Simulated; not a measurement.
Reaction (formal exchange of groups at a Ga–N bond): `C[N](C)[GaH2]` + `CB[TeH]` → `C[B]([GaH2])[TeH]` + dimethylamine

Computed with an electronic-structure code on PBE0-D4/def2-TZVP structures; ΔE is electronic, products minus reactants. CBS: MP2 limit from def2 TZ/QZ plus the TZ coupled-cluster correction, frozen cores. DFT in def2-TZVPP. B3LYP here is the variant with VWN-RPA as its local correlation; programs differ in this. HSE06 is defined as in plane-wave codes. Elements past krypton have def2 core potentials. For Ga, Te outer-core shells are correlated without core-valence functions, which leaves a few kJ/mol of doubt a bond. Scalar relativity is left out up to krypton.

| level | ΔE (kJ/mol) | difference from CCSD(T)/CBS |
| --- | --- | --- |
| LDA (SPW92) | 70.7 | 3.3 |
| PBE-D4 | 60.5 | -6.9 |
| revPBE-D4 | 61.0 | -6.4 |
| BLYP-D4 | 70.5 | 3.1 |
| r2SCAN-D4 | 68.3 | 0.9 |
| B97M-V | 67.3 | -0.1 |
| PBE0-D4 | 59.1 | -8.3 |
| r2SCANh-D4 | 67.1 | -0.3 |
| HSE06-D4 | 58.9 | -8.5 |
| BHLYP-D4 | 66.6 | -0.8 |
| CAM-B3LYP-D4 | 72.5 | 5.1 |
| ωB97X-V | 67.7 | 0.3 |
| ωB97M-V | 67.4 | 0.0 |
| B2PLYP | 72.6 | 5.2 |
| PBE-QIDH | 66.2 | -1.2 |
| PBE | 60.1 | -7.3 |
| revPBE | 55.8 | -11.6 |
| BLYP | 68.7 | 1.3 |
| r2SCAN | 68.1 | 0.7 |
| B3LYP | 67.9 | 0.5 |
| r2SCANh | 67.0 | -0.4 |
| r2SCAN0 | 65.5 | -1.9 |
| HSE06 | 58.9 | -8.5 |
| BHLYP | 69.0 | 1.6 |
| CAM-B3LYP | 72.6 | 5.2 |
| LC-ωPBE | 63.7 | -3.7 |
| HF/def2-SVP | 73.7 | 6.3 |
| MP2/def2-SVP | 85.6 | 18.2 |
| CCSD/def2-SVP | 80.2 | 12.8 |
| CCSD(T)/def2-SVP | 82.0 | 14.6 |
| HF/def2-TZVPP | 68.4 | 1.0 |
| MP2/def2-TZVPP | 76.3 | 8.9 |
| SCS-MP2/def2-TZVPP | 76.0 | 8.6 |
| CCSD/def2-TZVPP | 70.1 | 2.7 |
| CCSD(T)/def2-TZVPP | 71.3 | 3.9 |
| HF/def2-QZVPP | 69.4 | 2.0 |
| MP2/def2-QZVPP | 74.3 | 6.9 |
| SCS-MP2/def2-QZVPP | 74.1 | 6.7 |
| HF/CBS(def2) | 69.5 | 2.1 |
| CCSD/CBS(def2) | 66.2 | -1.2 |
| CCSD(T)/CBS | 67.4 | 0 |

Largest T1 diagnostic among the species: 0.015.

Leaving LDA and LC-ωPBE aside and taking each functional with its dispersion term where it has one, the values spread over 13.7 kJ/mol, from HSE06-D4 to B2PLYP. LDA lies +10.6 kJ/mol from PBE without D4. At CCSD(T), def2-SVP lies +14.6 kJ/mol from the extrapolated value and def2-TZVPP +3.9 kJ/mol.

CCSD(T)/CBS has its own doubt, a few kJ/mol and more with outer-core shells, so smaller differences from it don't rank the levels.

Wall-clock times of runs on species here (8 to 12 atoms): revPBE-D4/def2-TZVPP single point (4 runs), 1.4 to 2.7 s each; PBE0-D4/def2-TZVPP single point (4 runs), 1.8 to 4.2 s each; B3LYP-D4/def2-TZVPP single point (4 runs), 2.3 to 6.5 s each; CCSD(T)/def2-SVP single point (4 runs), 1.4 to 13 s each; MP2/def2-QZVPP single point (3 runs), 12 to 29 s each; PBE0-D4/def2-TZVP vibrational analysis (4 runs), 67 s to 3.2 min each. They ran on 2 to 4 threads of Arm Neoverse V1 or Intel Xeon 6975P-C (where recorded). Some hosts were shared, so the times are rough. The program was a development build.
